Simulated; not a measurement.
Species: Sc3+. Configuration: [Ne] 3s2 3p5 3d1 (not the ground configuration). Method: non-relativistic Kohn-Sham, BP86, spin-unpolarised, spherical densities, point nucleus; computed with a radial shooting solver on a logarithmic mesh with Libxc functionals.

Unscreened Slater integrals over Kohn-Sham orbitals (hartree). Empty in this configuration: 4s.

integral      value
F0(3d,3d)   0.68870
F2(3d,3d)   0.32836
F4(3d,3d)   0.20634
F0(3d,3p)   0.73883
F2(3d,3p)   0.35702
G1(3d,3p)   0.44529
G3(3d,3p)   0.27090
F0(3d,3s)   0.75828
G2(3d,3s)   0.34020
F0(3d,2p)   0.94367
F2(3d,2p)   0.16485
G1(3d,2p)   0.11400
G3(3d,2p)  0.064472
F0(3d,4s)   0.40449
G2(3d,4s)  0.057590
F0(3p,3p)   0.80257
F2(3p,3p)   0.40550
F0(3p,3s)   0.82549
G1(3p,3s)   0.55067
F0(3p,2p)    1.0878
F2(3p,2p)   0.21034
G0(3p,2p)  0.083115
G2(3p,2p)  0.085848
F0(3p,4s)   0.41460
G1(3p,4s)  0.035894
F0(3s,3s)   0.85080
F0(3s,2p)    1.1295
G1(3s,2p)  0.091847
F0(3s,4s)   0.41779
G0(3s,4s)  0.025666
F0(2p,2p)    2.9679
F2(2p,2p)    1.3909
F0(2p,4s)   0.45991
G1(2p,4s)  0.014548
F0(4s,4s)   0.32901

Derived for the open shells (J is the average intra-shell exchange parameter used in DFT+U). 3p: J = F2/5 = 0.08110 hartree. 3d: Racah B = F2/49 - 5 F4/441 = 0.004362 hartree, C = 35 F4/441 = 0.01638 hartree, C/B = 3.75, F4/F2 = 0.628, J = (F2 + F4)/14 = 0.03819 hartree.

The calculation behind this took 0.1 s on one thread of Arm Neoverse N1. The host was shared with other jobs.
